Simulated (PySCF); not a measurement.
Br$_{2}$Sn, charge -2, singlet, geometry from GFN2-xTB of the parent state (such geometries of metal compounds can be far from the true shape) (a state made from the parent by changing its charge) (core potentials on Sn) (in this run its highest filled SCF level lies above zero, so its values depend strongly on the basis, on diffuse functions most of all); PBE/def2-SV(P) (PySCF).

PySCF was given this input:
```python
from pyscf import gto, scf, dft

mol = gto.Mole()
mol.atom = '''
    Sn   -0.022441   -0.002041    0.974744
    Br    1.102044    1.796524   -0.667484
    Br   -1.069985   -1.793608   -0.725007
'''
mol.basis = 'def2-sv(p)'
mol.ecp = {'Sn': 'def2-sv(p)'}
mol.charge = -2
mol.spin = 0
mol.verbose = 4
mol.build()

mf = dft.RKS(mol)
mf.xc = 'pbe'
mf.kernel()
```

### Question
What does PySCF print? Leave out banner, timings and long lists.

### Answer

```
PySCF version 2.14.0

[INPUT] verbose = 4
[INPUT] num. atoms = 3
[INPUT] num. electrons = 94
[INPUT] charge = -2
[INPUT] spin (= nelec alpha-beta = 2S) = 0
[INPUT] symmetry False subgroup None
[INPUT] Mole.unit = angstrom
[INPUT] Symbol           X                Y                Z      unit          X                Y                Z       unit  Magmom
[INPUT]  1 Sn    -0.022441000000  -0.002041000000   0.974744000000 AA   -0.042407343961  -0.003856931020   1.841999201563 Bohr   0.0
[INPUT]  2 Br     1.102044000000   1.796524000000  -0.667484000000 AA    2.082561337220   3.394938336208  -1.261361952529 Bohr   0.0
[INPUT]  3 Br    -1.069985000000  -1.793608000000  -0.725007000000 AA   -2.021978607393  -3.389427894829  -1.370064668393 Bohr   0.0

nuclear repulsion = 458.261899421051
number of shells = 34
number of NR pGTOs = 209
number of NR cGTOs = 90
basis = def2-sv(p)
ecp = {'Sn': 'def2-sv(p)'}

******** <class 'pyscf.dft.rks.RKS'> ********
method = RKS
initial guess = minao
damping factor = 0
level_shift factor = 0
DIIS = <class 'pyscf.scf.diis.CDIIS'>
diis_start_cycle = 1
diis_space = 8
diis_damp = 0
SCF conv_tol = 1e-09
SCF conv_tol_grad = None
SCF max_cycles = 50
direct_scf = True
direct_scf_tol = 1e-13
XC library pyscf.dft.libxc version 7.1.2
    S. Lehtola, C. Steigemann, M. J. T. Oliveira, and M. A. L. Marques,  SoftwareX 7, 1–5 (2018)
XC functionals = pbe
    J. P. Perdew, K. Burke, and M. Ernzerhof,  Phys. Rev. Lett. 77, 3865 (1996)
    J. P. Perdew, K. Burke, and M. Ernzerhof,  Phys. Rev. Lett. 78, 1396 (1997)
    J. P. Perdew, K. Burke, and M. Ernzerhof,  Phys. Rev. Lett. 77, 3865 (1996)
    J. P. Perdew, K. Burke, and M. Ernzerhof,  Phys. Rev. Lett. 78, 1396 (1997)
radial grids:
    Treutler-Ahlrichs [JCP 102, 346 (1995); DOI:10.1063/1.469408] (M4) radial grids

becke partition: Becke, JCP 88, 2547 (1988); DOI:10.1063/1.454033
pruning grids: <function nwchem_prune>
grids dens level: 3
symmetrized grids: False
atomic radii adjust function: <function treutler_atomic_radii_adjust>
small_rho_cutoff = 0
Set gradient conv threshold to 3.16228e-05
Initial guess from minao.
tot grids = 62808
init E= -5336.79344414119
  HOMO = -0.580672731371796  LUMO = -0.553360019755488  gap/eV = 0.74322
cycle= 1 E= -5357.58774876483  delta_E= -20.8  |g|= 3.38  |ddm|=  7.9

WARN: HOMO 0.709953648582735 == LUMO 0.710237814512911

cycle= 2 E= -5306.39004712125  delta_E= 51.2  |g|= 8.35  |ddm|=   26
  HOMO = 0.236194181823923  LUMO = 0.279685611559719  gap/eV = 1.18346
cycle= 3 E= -5360.96541673769  delta_E= -54.6  |g|= 1.09  |ddm|= 25.7
  HOMO = 0.198828197733426  LUMO = 0.247922643287492  gap/eV = 1.33593
cycle= 4 E= -5360.58075452254  delta_E= 0.385  |g|= 1.27  |ddm|= 1.95
  HOMO = 0.226998932293194  LUMO = 0.262006864407949  gap/eV = 0.95261
cycle= 5 E= -5361.16066837716  delta_E= -0.58  |g|= 0.384  |ddm|= 1.46
  HOMO = 0.268946087066788  LUMO = 0.308361544549892  gap/eV = 1.07255
cycle= 6 E= -5361.19695785867  delta_E= -0.0363  |g|= 0.235  |ddm|= 0.859
  HOMO = 0.266995136357998  LUMO = 0.300321911034788  gap/eV = 0.90687
cycle= 7 E= -5361.2095038626  delta_E= -0.0125  |g|= 0.0262  |ddm|= 0.366
  HOMO = 0.263338499365676  LUMO = 0.297619996518846  gap/eV = 0.93285
cycle= 8 E= -5361.20980769336  delta_E= -0.000304  |g|= 0.0104  |ddm|= 0.0776
  HOMO = 0.263648071136481  LUMO = 0.297685398813893  gap/eV = 0.92620
cycle= 9 E= -5361.20984538582  delta_E= -3.77e-05  |g|= 0.00198  |ddm|= 0.0188
  HOMO = 0.263835330017765  LUMO = 0.297851017068837  gap/eV = 0.92561
cycle= 10 E= -5361.20984650133  delta_E= -1.12e-06  |g|= 0.000862  |ddm|= 0.00499
  HOMO = 0.26387808141743  LUMO = 0.29790294075517  gap/eV = 0.92586
cycle= 11 E= -5361.20984675596  delta_E= -2.55e-07  |g|= 7.14e-05  |ddm|= 0.00163
  HOMO = 0.263873537780708  LUMO = 0.297897306557252  gap/eV = 0.92583
cycle= 12 E= -5361.20984675717  delta_E= -1.21e-09  |g|= 2.56e-05  |ddm|= 0.00015
  HOMO = 0.263872898240876  LUMO = 0.297896318909668  gap/eV = 0.92582
cycle= 13 E= -5361.20984675749  delta_E= -3.24e-10  |g|= 1.62e-06  |ddm|= 5.27e-05
  HOMO = 0.263873028453351  LUMO = 0.297896435488911  gap/eV = 0.92582
Extra cycle  E= -5361.20984675748  delta_E= 1.09e-11  |g|= 1.71e-06  |ddm|= 5.99e-06
converged SCF energy = -5361.20984675748
```
